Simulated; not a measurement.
Values are calculated unless marked as measured or tabulated.
Species: Es. Configuration: [Rn] 5f11 7s2.

Level of theory: scalar-relativistic Kohn-Sham, LDA (Slater exchange, Perdew-Wang correlation), spin-unpolarised, spherical densities, finite nucleus; Fermi nuclear charge, rms radius 5.85 fm (estimated from 0.836 A^(1/3) + 0.57 fm); hard spherical wall at 5 bohr (a radial shooting solver on a logarithmic mesh with Libxc functionals).

Energy parts (eV):
total: -919147.52
kinetic: 1116570.97
electron-nucleus: -2360601.12
Hartree: 339145.93
exchange-correlation: -14263.31

Orbitals (lengths in bohr, moments of r in powers of bohr; r(max) is where P^2 peaks; r(90%) holds 90 % of the orbital's charge):
orbital  occ.  eigenvalue (eV)      <r^2>  r(90%)   <1/r>    r(max)
1s          2        -138883.5  0.0002116  0.0228   140.7  0.007072
2s          2        -26726.32   0.003129  0.0803   33.23   0.04300
2p          6        -21594.86   0.002918  0.0799   26.55   0.03757
3s          2        -6899.806    0.02007   0.195   12.16    0.1224
3p          6        -5499.084    0.02220   0.207   10.31    0.1270
3d         10        -4415.303    0.01861   0.195   9.473    0.1041
4s          2        -1826.406    0.09120   0.406   5.330    0.2714
4p          6        -1370.100     0.1087   0.446   4.591    0.2937
4d         10        -957.6662     0.1176   0.472   4.143    0.2962
4f         14        -537.5608     0.1117   0.476   3.805    0.2534
5s          2        -415.0537     0.3729   0.814   2.467    0.5528
5p          6        -268.6031     0.4811   0.930   2.099    0.6185
5d         10        -127.9904     0.6524    1.10   1.760    0.6905
6s          2         -54.7249      1.830    1.82   1.039     1.162
6p          6         -21.4623      3.059    2.41  0.7867     1.422
5f         11          -1.2450      1.681    1.90   1.168    0.8482
7s          2           0.8517      9.132    3.90  0.4208     2.908
6d          0           3.5848      7.007    3.63  0.4815     2.249
7p          0           9.0929      10.54    4.11  0.4110     3.362
6f          0          19.1018      10.81    4.14  0.4025     3.405

The highest occupied level is 7s at 0.852 eV. Summed over all electrons, <r^2> = 72.89 bohr^2, which gives a Langevin (diamagnetic) susceptibility term of -57.7 x 10^-6 cm^3/mol. The density falls to 0.001 e/bohr^3 at r = 4.33 bohr. The electron density at the nucleus is 1.25e+07 e/bohr^3 (large components only).

Cost: the run behind this took 0.22 s of wall time on one thread (processor not recorded).
